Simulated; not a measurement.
Ac XLIV, 46 electrons, occupied as [Kr] 4d10. Calculated with a radial shooting solver on a logarithmic mesh with Libxc functionals: scalar-relativistic Kohn-Sham, BLYP, spin-polarised, spherical densities, finite nucleus; Fermi nuclear charge, rms radius 5.6697 fm.

Radial electron density D(r) = 4 pi r^2 rho(r):

```
   r/bohr * D(r) (the largest magnitude, 173, reaches the edge; | marks zero)
0.0007179 |   *
0.0009127 |    *
  0.00116 |      *
 0.001475 |         *
 0.001875 |            *
 0.002384 |                *
  0.00303 |                     *
 0.003852 |                          *
 0.004897 |                                *
 0.006225 |                                    *
 0.007914 |                                       *
  0.01006 |                                       *
  0.01279 |                                     *
  0.01626 |                                   *
  0.02067 |                                   *
  0.02607 |                                        *
  0.03314 |                                                *
  0.04212 |                                                      *
  0.05355 |                                                    *
  0.06808 |                                             *
  0.08654 |                                            *
     0.11 |                                                 *
   0.1399 |                                              *
   0.1778 |                              *
    0.226 |                     *
   0.2873 |                        *
   0.3653 |                    *
   0.4643 |        *
   0.5903 | *
   0.7504 *
    0.954 *
```

D(r) has 4 maxima, at r = 0.00914, 0.0446, 0.119, 0.306 bohr, and minima at 0.0182, 0.0786, 0.230 bohr, inside which lie 1.85, 10.95, 29.00 electrons.

Cost: the run behind this took 0.18 s on one thread (processor not recorded).
